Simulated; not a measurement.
Program: an electronic-structure code.

Input file:

```yaml
accuracy: low
crystal:
  lattice:
    - [7.53, 0.0, 0.0]
    - [-3.765, 6.521171, 0.0]
    - [0.0, 0.0, 13.0]
  atoms:
    - { symbol: B, position: [0.0124943, 0.01500129, 0.0779832] }
    - { symbol: "N", position: [0.23488113, 0.12395901, 0.0731953] }
    - { symbol: B, position: [0.00861829, 0.33143664, 0.0701842] }
    - { symbol: "N", position: [0.23510516, 0.45947058, 0.08331379] }
    - { symbol: B, position: [0.02895744, 0.69400841, 0.07098555] }
    - { symbol: "N", position: [0.25133991, 0.81940405, 0.06184692] }
    - { symbol: B, position: [0.35328903, 0.02756628, 0.06844789] }
    - { symbol: "N", position: [0.55933997, 0.13342047, 0.10947081] }
    - { symbol: B, position: [0.34782134, 0.36082105, 0.0698857] }
    - { symbol: "N", position: [0.56509846, 0.46301735, 0.05801311] }
    - { symbol: B, position: [0.3434537, 0.69000006, 0.07164156] }
    - { symbol: "N", position: [0.56156653, 0.78766504, 0.07278333] }
    - { symbol: B, position: [0.67990983, 0.00255281, 0.10178843] }
    - { symbol: "N", position: [0.9018862, 0.12219729, 0.05700686] }
    - { symbol: B, position: [0.6885642, 0.36116995, 0.07196563] }
    - { symbol: "N", position: [0.90582888, 0.44550772, 0.07509411] }
    - { symbol: B, position: [0.68539652, 0.67944482, 0.07002293] }
    - { symbol: "N", position: [0.89965442, 0.78118891, 0.07606297] }
    - { symbol: "N", position: [0.67326471, 0.08997525, 0.20391735] }
    - { symbol: H, position: [0.55135701, 0.01107066, 0.25263041] }
basis:
  ecutwfc: 420.0
kpoints:
  mp_grid: { grid: [2, 2, 1] }
hamiltonian:
  xc: pbe
  dispersion: d3bj
scf:
  occupations: { method: fermi_dirac, width: 0.02 }
  lower_state_search: "off"
  max_iter: 88
md:
  timestep: 0.5
  n_steps: 25
  ensemble: nve
  temperature: 1800.0
  initial_velocities: maxwell_boltzmann
  seed: 813276
  dt: 0.5
```

Run as:

```bash
$ dft run input.yaml --threads 1 --pin off --max-ram 3072MiB --backend cpu --events-out ev --progress --plain --runs-dir out
```

**Question.** Does this input run?

**Answer.** The program refused the input.

```
Error: YAML parse error: error: line 46 column 3: unknown field `dt`, expected one of timestep, n_steps, ensemble, temperature, temperature_schedule, friction, pressure, stress_2d, fix_cell, beads, quantum_up_to, nose_hoover, initial_velocities, initial_site_velocities, seed, constraints, density_extrapolation, masses
  --> <input>:46:3
   |
44 |   initial_velocities: maxwell_boltzmann
45 |   seed: 813276
46 |   dt: 0.5
   |   ^ unknown field `dt`, expected one of timestep, n_steps, ensemble, temperature, temperature_schedule, friction, pressure, stress_2d, fix_cell, beads, quantum_up_to, nose_hoover, initial_velocities, initial_site_velocities, seed, constraints, density_extrapolation, masses
47 | checkpoint: { write: ck, compress: false, write_wavefunctions: fals…
```

The PBE-D3(BJ) dynamics run behind this (20 atoms in its input) lasted 0.02 s of wall time on one thread of Arm Neoverse V1. The host was shared, and the program was a development build.
